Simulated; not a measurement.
Removal energies from the francium ion Fr10+, [Xe] 4f14 5d9, by Delta-SCF beside the eigenvalue of the level emptied. All-electron calculation, scalar-relativistic Kohn-Sham, LDA (Slater exchange, Perdew-Wang correlation), spin-polarised, spherical densities, finite nucleus; Fermi nuclear charge, rms radius of each element as measured or else 0.836 A^(1/3) + 0.57 fm. Program: a radial shooting solver on a logarithmic mesh with Libxc functionals. Open shells are filled with parallel spins first.

[
 {"removed from": "5d", "final configuration": "[Xe] 4f14 5d8", "Delta-SCF (eV)": "203.62", "-eigenvalue (eV)": "192.90"},
 {"removed from": "5p", "final configuration": "[Kr] 4d10 4f14 5s2 5p5 5d9", "Delta-SCF (eV)": "293.94", "-eigenvalue (eV)": "281.95"},
 {"removed from": "5s", "final configuration": "[Kr] 4d10 4f14 5s1 5p6 5d9", "Delta-SCF (eV)": "374.48", "-eigenvalue (eV)": "361.48"},
 {"removed from": "4f", "final configuration": "[Xe] 4f13 5d9", "Delta-SCF (eV)": "408.69", "-eigenvalue (eV)": "387.86"}
]

Run times: 5 timed runs behind this needed 0.37 to 0.39 s of wall time each (median 0.38 s), on one thread (processor not recorded).
